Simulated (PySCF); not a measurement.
C$_{2}$H$_{7}$Si$_{2}$ (SMILES [CH]1[SiH2]C[SiH2]1), doublet, at a GFN2-xTB geometry; B3LYP/6-31G, IEF-PCM(water) (PySCF).

Starting point, a job that works:

PySCF was given this input:
```python
from pyscf import gto, scf, dft, solvent

mol = gto.M(
    atom='''
C    -1.29066676   -0.00373915   -0.03221827
Si   -0.04239272    1.39171244   -0.16302128
C     1.27239885    0.00215022    0.01888873
Si   -0.04261904   -1.39099251    0.16899720
H    -2.36769625   -0.01216583   -0.10357785
H    -0.02263320    2.11390918   -1.44089075
H    -0.06904688    2.36995293    0.93095113
H     1.91722696    0.10581973    0.88820057
H     1.93433042   -0.10010847   -0.83770812
H    -0.06940915   -2.08437662    1.46241952
H    -0.02299979   -2.39357638   -0.90308005
''',
    basis='6-31g',
    spin=1,
    verbose=3,
)

mf = dft.UKS(mol)
mf.xc = 'b3lyp'
mf = mf.PCM()
mf.with_solvent.method = 'IEF-PCM'
mf.with_solvent.eps = 78.3553
mf.kernel()
```

It converges to -659.25675 Eh.

Edit:
```diff
 mf.xc = 'b3lyp'
-mf = mf.PCM()
-mf.with_solvent.method = 'IEF-PCM'
-mf.with_solvent.eps = 78.3553
+mf.PCM()
 mf.kernel()
```

Question: Predict the outcome of the edited job.

Answer: mf.PCM() returns a new object, which wasn't kept. The run ends without an error, but with the wrong result: -659.25588 Eh against -659.25675 Eh for the correct input (0.542 kcal/mol).

Edit:
```diff
 mf = mf.PCM()
-mf.with_solvent.method = 'IEF-PCM'
+mf.with_solvent.method = 'IEFPCM-SMD'
 mf.with_solvent.eps = 78.3553
```

Question: What happens when this is run?

Answer: The model's name is misspelt. The run stops with an error: `RuntimeError: Unknown implicit solvent model: IEFPCM-SMD`.
